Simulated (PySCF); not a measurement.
BFO, charge -1, doublet, at a GFN2-xTB geometry (a state made from the parent by changing its charge; the spin is typed, not shown lowest).

Input for PySCF:
```python
from pyscf import gto, scf, cc

mol = gto.M(
    atom='''
F    -1.246835    0.252425    0.110093
B     0.200928   -0.491199   -0.309364
O     1.277110    0.023021    0.069498
''',
    basis='6-311g**',
    charge=-1,
    spin=1,
    verbose=3,
)

mf = scf.UHF(mol)
mf.kernel()

mycc = cc.CCSD(mf)
mycc.kernel()
et = mycc.ccsd_t()
print('E(CCSD(T)) = %.10f' % (mycc.e_tot + et))
```

### Question
What does this run give for the SCF-reference <S^2>, MP2 correlation energy, SCF-reference Mulliken (on the basis functions themselves) charges in atom order, total energy, SCF-reference HOMO energy?

### Answer

```json
{
 "SCF-reference <S^2>": "0.765",
 "MP2 correlation energy": "-0.5376 Eh",
 "SCF-reference Mulliken (on the basis functions themselves) charges in atom order": "F1 -0.62, B2 0.22, O3 -0.59",
 "total_energy": "-199.6239 Eh",
 "SCF-reference HOMO energy": "-3.37 eV"
}
```

These values belong to the state on which the SCF converged, which isn't shown to be the lowest.

### Question
Roughly what does it cost on one core?

### Answer
about 17 core-seconds (a rough figure).
